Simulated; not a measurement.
The tantalum ion Ta+, configuration [Xe] 4f14 5d3 6s1 (the NIST ground configuration). Calculated with a radial shooting solver on a logarithmic mesh with Libxc functionals: scalar-relativistic Kohn-Sham, exchange-only PBE, spin-polarised, spherical densities, point nucleus; open shells are filled with parallel spins first (spin-orbit coupling, left out, can overturn this in heavy ions).

Normalised radial functions P(r) = r R(r), r in bohr:

```
   r/bohr * 5s down, o 5p up, + 6s up (the largest magnitude, 1.07, reaches the edge; | marks zero, & curves that meet)
 0.002314                             o+ *
 0.003652                             o+  *
 0.005761                             |&  *
  0.00909                             |o+  *
  0.01434                             |+ &
  0.02263                             &    o
   0.0357                        *  + |     o
  0.05633                      *    + |    o
  0.08816                           o &
   0.1391                    o        |  +      *
   0.2195                           o |+*
   0.3463              *         +    |           o
   0.5463                             *+  o
   0.8619        o                    |       +                  *
     1.36     o                      +|                    *
    2.146              +    o         |    *
    3.385              +             o*
    5.341                        +    &
    8.427                            +&
```

5s down: eigenvalue -78.205 eV, 4 radial nodes at r = 0.0222, 0.0888, 0.231, 0.542 bohr, <r> = 1.10 bohr, 90 % of the charge inside 1.58 bohr. 5p up: eigenvalue -46.180 eV, 3 radial nodes at r = 0.0804, 0.234, 0.584 bohr, <r> = 1.30 bohr, 90 % of the charge inside 1.91 bohr. 6s up: eigenvalue -12.011 eV, 5 radial nodes at r = 0.0222, 0.0886, 0.229, 0.529, 1.32 bohr, <r> = 3.05 bohr, 90 % of the charge inside 4.45 bohr.

Cost: the run behind this needed 0.4 s (wall time) on one thread (processor not recorded).
